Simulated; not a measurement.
C2H3N2, SMILES `C[N+]C#N` (lower triplet) (charge 1, multiplicity 3). This triplet lies 0.87 eV below the relaxed singlet at the level B3LYP/cc-pVTZ // B3LYP-D3(BJ)/def2-TZVP.

Cartesian coordinates (Å):
SMILES: C[N+]C#N
```xyz
7

C     -0.9619     0.1340     0.0111
N      0.4317    -0.0605    -0.0054
C      1.6036    -0.2235    -0.0183
N      2.8453    -0.3963    -0.0329
H     -1.3609    -0.2887     0.9400
H     -1.3945    -0.3751    -0.8575
H     -1.1633     1.2101    -0.0369
```
Charge +1, spin multiplicity 3.

Frozen-core energies in cc-pVDZ from the program at a geometry from B3LYP-D3(BJ)/def2-TZVP; the HF reference has <S^2> = 2.34 and the T1 diagnostic is 0.036.

```json
[
 {"level": "HF", "energy (Ha)": "-186.03988"},
 {"level": "MP2", "energy (Ha)": "-186.51580"},
 {"level": "CCSD", "energy (Ha)": "-186.57690"},
 {"level": "CCSD(T)", "energy (Ha)": "-186.59694"}
]
```

Task: Estimate the energies of CCSDT and CCSDT(Q), and give each level's difference from CCSDT(Q).

Result: 
```tsv
level	energy (Ha)	difference from CCSDT(Q) (mHa)
MP2	-186.51580	85.30
CCSD	-186.57690	24.19
CCSD(T)	-186.59694	4.16
CCSDT	-186.59902	2.08
CCSDT(Q)	-186.60109	0.00
```
